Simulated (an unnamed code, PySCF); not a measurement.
Ga(H)2(Me)(OH2) (CH7GaO), SMILES O.[CH3][GaH2] (of its parts, which are bonded in the computed structure), neutral, multiplicity 1.

The structure is a stationary point at ωB97X-D3(BJ)/def2-SVP. The structure was generated by enumeration; whether it is a known compound was not checked.

Vertical ionisation energy (IE) and electron affinity (EA) in eV. Rows of orbital energies are one-electron estimates. Where ΔSCF, EOM or ADC give a negative EA the extra electron is unbound and the value depends on the basis.

```csv
level,IE,EA
"−ε(HOMO), −ε(LUMO), PBE0/def2-TZVPD (PySCF)",7.35,0.85
"−ε(HOMO), −ε(LUMO), PBE/def2-TZVPD (PySCF)",6.13,1.62
"ΔSCF, CAM-B3LYP/def2-SVPD (unnamed code), final states of multiplicity 2 and 2",9.67,-0.68
"ΔSCF, PBE/def2-SVPD (unnamed code), final states of multiplicity 2 and 2",9.31,-0.50
```

**Question.** What vertical singlet–triplet gap does ΔSCF give with CAM-B3LYP/def2-SVPD (unnamed code) and with PBE/def2-SVPD (unnamed code)? (Estimate from the structure and the level; the computed values follow.)

**Answer.** 5.93 and 5.23 eV (triplet above singlet where positive).
